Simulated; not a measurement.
Values are calculated unless marked as measured or tabulated.
Species: Cf3+. Configuration: [Rn] 5f9.

Code: a radial shooting solver on a logarithmic mesh with Libxc functionals. Model: scalar-relativistic Kohn-Sham, LDA (Slater exchange, Perdew-Wang correlation), spin-polarised, spherical densities, finite nucleus; open shells are filled with parallel spins first (spin-orbit coupling, left out, can overturn this in heavy ions); Fermi nuclear charge, rms radius 5.84 fm (estimated from 0.836 A^(1/3) + 0.57 fm).

Energy parts (eV):
total: -895133.63
kinetic: 1081639.24
electron-nucleus: -2290379.67
Hartree: 327575.27
exchange-correlation: -13968.47

Orbitals (lengths in bohr, moments of r in powers of bohr; r(90%) holds 90 % of the orbital's charge):
| orbital | occ. | eigenvalue (eV) | <r^2> | r(90%) |
|---|---|---|---|---|
| 1s up | 1 | -135418.0 | 0.0002182 | 0.0231 |
| 1s down | 1 | -135418.0 | 0.0002182 | 0.0231 |
| 2s up | 1 | -25980.01 | 0.003231 | 0.0815 |
| 2s down | 1 | -25979.97 | 0.003231 | 0.0815 |
| 2p up | 3 | -21093.31 | 0.002993 | 0.0809 |
| 2p down | 3 | -21093.27 | 0.002993 | 0.0809 |
| 3s up | 1 | -6712.657 | 0.02072 | 0.198 |
| 3s down | 1 | -6712.000 | 0.02072 | 0.198 |
| 3p up | 3 | -5375.767 | 0.02280 | 0.210 |
| 3p down | 3 | -5375.081 | 0.02280 | 0.210 |
| 3d up | 5 | -4323.001 | 0.01909 | 0.198 |
| 3d down | 5 | -4322.441 | 0.01909 | 0.198 |
| 4s up | 1 | -1792.540 | 0.09432 | 0.413 |
| 4s down | 1 | -1792.056 | 0.09432 | 0.413 |
| 4p up | 3 | -1356.759 | 0.1121 | 0.453 |
| 4p down | 3 | -1356.309 | 0.1120 | 0.453 |
| 4d up | 5 | -956.3435 | 0.1213 | 0.479 |
| 4d down | 5 | -955.8469 | 0.1213 | 0.479 |
| 4f up | 7 | -546.0230 | 0.1159 | 0.485 |
| 4f down | 7 | -545.3330 | 0.1158 | 0.485 |
| 5s up | 1 | -432.5442 | 0.3882 | 0.830 |
| 5s down | 1 | -430.4691 | 0.3870 | 0.829 |
| 5p up | 3 | -293.3560 | 0.4992 | 0.947 |
| 5p down | 3 | -290.8000 | 0.4976 | 0.946 |
| 5d up | 5 | -157.6304 | 0.6768 | 1.12 |
| 5d down | 5 | -154.7161 | 0.6753 | 1.12 |
| 5f up | 7 | -34.3079 | 1.501 | 1.77 |
| 5f down | 2 | -31.5247 | 1.570 | 1.82 |
| 6s up | 1 | -86.0246 | 1.838 | 1.82 |
| 6s down | 1 | -83.4900 | 1.864 | 1.84 |
| 6p up | 3 | -52.5357 | 2.830 | 2.28 |
| 6p down | 3 | -50.7013 | 2.905 | 2.32 |

The highest occupied level is 5f down at -31.525 eV. The density falls to 0.001 e/bohr^3 at r = 3.36 bohr. Summed over all electrons, <r^2> = 49.17 bohr^2, which gives a Langevin (diamagnetic) susceptibility term of -38.9 x 10^-6 cm^3/mol.

Run time: the run behind this needed 4.1 s on one thread (processor not recorded).
